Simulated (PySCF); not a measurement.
Br2ClGa (SMILES [Cl][Ga]([Br])[Br]), singlet, at a GFN2-xTB geometry (such geometries of metal compounds can be far from the true shape).

Here is a job for PySCF.
```python
from pyscf import gto, scf, mcscf
import numpy

mol = gto.M(
    atom='''
Ga    0.401397   -0.029996   -0.102649
Cl    2.412592   -0.180288   -0.616973
Br   -0.448413   -1.060798    1.754750
Br   -1.078941    1.174934   -1.364159
''',
    basis='sto-3g',
    charge=0,
    spin=0,
    verbose=4,
)

mf = scf.RHF(mol)
mf.kernel()
mc = mcscf.CASCI(mf, 2, 2)
mc.fix_spin_(ss=0.0)
mc.kernel()
occ = numpy.linalg.eigvalsh(mc.fcisolver.make_rdm1(mc.ci, mc.ncas, mc.nelecas))[::-1]
ss = mc.fcisolver.spin_square(mc.ci, mc.ncas, mc.nelecas)[0]
print('natural occupations', occ.round(4), ' <S^2>', round(ss, 4))
```

**Question.** Predict the natural occupations of the active orbitals from CASCI(2,2)/STO-3G (PySCF).

**Answer.** 2.00, 0.00

**Question.** Estimate the SCF-reference HOMO energy that CASCI(2,2)/STO-3G returns for this input.

**Answer.** -8.87 eV

**Question.** What SCF-reference HOMO-LUMO gap does CASCI(2,2)/STO-3G give?

**Answer.** 12.52 eV

**Question.** Estimate the nuclear repulsion energy that CASCI(2,2)/STO-3G returns for this input.

**Answer.** 967.4633 Eh

**Question.** What is the computed SCF-reference dipole moment (CASCI(2,2)/STO-3G)?

**Answer.** 0.69 D
